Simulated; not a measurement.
Values are calculated unless marked as measured or tabulated.
Lv, 116 electrons, occupied as [Rn] 5f14 6d8 7s2 7p4 6f2 (a chosen configuration; the ground configuration is not known).

Level of theory: scalar-relativistic Kohn-Sham, PBE, spin-unpolarised, spherical densities, point nucleus (a radial shooting solver on a logarithmic mesh with Libxc functionals).

Energy parts (eV):
| part | energy |
|---|---|
| total | -1412390.89 |
| kinetic | 1997115.73 |
| electron-nucleus | -3880527.34 |
| Hartree | 490993.08 |
| exchange-correlation | -19972.35 |

Orbitals (lengths in bohr, moments of r in powers of bohr):
orbital  occ.  eigenvalue (eV)      <r^4>
1s          2        -214665.0  4.720e-08
2s          2        -44589.39  5.591e-06
2p          6        -32121.26  7.705e-06
3s          2        -12064.44  0.0002029
3p          6        -8765.953  0.0003329
3d         10        -7001.595  0.0002728
4s          2        -3531.258   0.003782
4p          6        -2470.335   0.006670
4d         10        -1800.301   0.008147
4f         14        -1197.388   0.007231
5s          2        -971.4792    0.05318
5p          6        -616.4319     0.1038
5d         10        -368.8131     0.1733
6s          2        -213.2319     0.8229
5f         14        -144.6780     0.3561
6p          6        -112.1480      2.067
6d          8         -42.3789      6.536
7s          2         -35.2202      19.97
7p          4         -14.5875      80.50
6f          2          -0.4762      21300

The highest occupied level is 6f at -0.476 eV. The density falls to 0.001 e/bohr^3 at r = 4.68 bohr. Summed over all electrons, <r^2> = 281.9 bohr^2, which gives a Langevin (diamagnetic) susceptibility term of -223 x 10^-6 cm^3/mol.

Timing: the run behind this took 0.36 s on one thread of Intel Xeon Platinum 8375C. The host was shared, so the time is rough.
